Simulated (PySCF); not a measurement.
These 3 structures share the formula C5H14N2Si. Theory: PBE0-D3(BJ)/def2-SVP geometry optimisation, gas phase (PySCF). One conformer each; no zero-point energy, no entropy. No frequencies were run at this level. Point groups hold within 0.08 Å.

**Question.** Order them by energy at this level, lowest first, and give relative energies in kcal/mol.
A. `[CH3:1][CH2:2][CH2:3][N:4]1[CH2:5][CH2:6][NH:7][SiH2:8]1` with C1–C2–C3–N4 179°, C2–C3–N4–C5 -174°, C3–N4–C5–C6 177°, N4–C5–C6–N7 39°, C5–C6–N7–Si8 -31°, C6–N7–Si8–N4 12°
B. `[CH3:1][CH:2]([CH3:3])[N:4]1[CH2:5][CH2:6][NH:7][SiH2:8]1` with C1–C2–N4–C5 -69°, C2–N4–C5–C6 -173°, N4–C5–C6–N7 -39°, C5–C6–N7–Si8 32°, C6–N7–Si8–N4 -14°
C. `[CH3:1][N:2]([CH3:3])[C@H:4]1[CH2:5][CH2:6][NH:7][SiH2:8]1` with C1–N2–C4–C5 61°, N2–C4–C5–C6 164°, C4–C5–C6–N7 -42°, C5–C6–N7–Si8 24°, C6–N7–Si8–C4 -1°

**Answer.** B (0.0), A (2.0), C (20.9).

As drawn, the highest has an Si–C bond, which the lowest lacks. Neighbours under 2.5 kcal/mol apart (CC(C)N1CCN[SiH2]1 and CCCN1CCN[SiH2]1) can change places with a better method, another conformer or zero-point energy.

```json
{"SMILES": "CC(C)N1CCN[SiH2]1", "E (Eh)": "-597.20342", "E rel (kcal/mol)": "0.0", "dipole (D)": "0.84", "point group": "C1", "A, B, C (MHz)": "2915, 1256, 1043"}
{"SMILES": "CCCN1CCN[SiH2]1", "E (Eh)": "-597.20016", "E rel (kcal/mol)": "2.0", "dipole (D)": "0.73", "point group": "C1", "A, B, C (MHz)": "3913, 937.1, 790.6"}
{"SMILES": "CN(C)[C@H]1CCN[SiH2]1", "E (Eh)": "-597.17005", "E rel (kcal/mol)": "20.9", "dipole (D)": "1.06", "point group": "C1", "A, B, C (MHz)": "2960, 1262, 933.5"}
```

**Question.** How do the relative energies change in single points at PBE0/pcSseg-1 (no added dispersion term) on the same geometries?

**Answer.** 
```tsv
SMILES	PBE0-D3(BJ)/def2-SVP (kcal/mol)	PBE0/pcSseg-1 (kcal/mol)	shift
CC(C)N1CCN[SiH2]1	0.0	0.0	0.0
CCCN1CCN[SiH2]1	2.0	1.5	-0.5
CN(C)[C@H]1CCN[SiH2]1	20.9	21.1	+0.2
```

Each column counts from its own lowest isomer. The order is unchanged; the largest shift is 0.5 kcal/mol.

Wall-clock times with 22 atoms in the input: PBE0/pcSseg-1 NMR shielding (3 runs), 27 s to 2.7 min each; PBE0-D3(BJ)/def2-SVP geometry optimisation (3 runs), 94 s to 6.8 min each. They ran on one thread of various AMD EPYC, Arm Neoverse and Intel Xeon processors. The times give a sense of scale, and aren't a controlled comparison. The hosts were shared with other jobs, which can slow a run.
